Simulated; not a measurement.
Rf II, configuration [Rn] 5f14 6d1 7s2. Method: scalar-relativistic Kohn-Sham, r2SCAN, spin-polarised, spherical densities, finite nucleus; open shells are filled with parallel spins first (spin-orbit coupling, left out, can overturn this in heavy ions); meta-GGA in the generalised Kohn-Sham scheme; Fermi nuclear charge, rms radius 5.95 fm (estimated from 0.836 A^(1/3) + 0.57 fm); computed with a radial shooting solver on a logarithmic mesh with Libxc functionals.

Normalised radial functions P(r) = r R(r), r in bohr:

r            7s up    6d up  6d down
0.0009116   0.0343   0.0000   0.0000
0.001462    0.0432   0.0000   0.0000
0.002343    0.0514   0.0001   0.0001
0.003756    0.0552   0.0004   0.0004
0.006022    0.0480   0.0014   0.0014
0.009655    0.0210   0.0046   0.0046
0.01548    -0.0281   0.0141   0.0141
0.02482    -0.0752   0.0388   0.0389
0.03978    -0.0559   0.0883   0.0886
0.06378     0.0597   0.1420   0.1423
0.1023      0.0963   0.0983   0.0985
0.1639     -0.1020  -0.1114  -0.1117
0.2628     -0.0654  -0.1695  -0.1698
0.4214      0.2141   0.1866   0.1872
0.6755     -0.1357   0.2253   0.2253
1.083      -0.2664  -0.3376  -0.3393
1.736       0.3565  -0.6896  -0.6863
2.806       0.6686  -0.5501  -0.5474
4.498       0.3337  -0.2271  -0.2342
7.212       0.0459  -0.0359  -0.0373

7s up: eigenvalue -12.865 eV, 6 radial nodes at r = 0.0121, 0.0514, 0.133, 0.288, 0.598, 1.36 bohr, <r> = 3.02 bohr, 90 % of the charge inside 4.35 bohr. 6d up: eigenvalue -9.670 eV, 3 radial nodes at r = 0.131, 0.340, 0.837 bohr, <r> = 2.42 bohr, 90 % of the charge inside 3.76 bohr. 6d down (empty): eigenvalue -8.833 eV, 3 radial nodes at r = 0.131, 0.340, 0.836 bohr, <r> = 2.44 bohr, 90 % of the charge inside 3.81 bohr.

The run behind this took 0.31 s of wall time on one thread (processor not recorded).
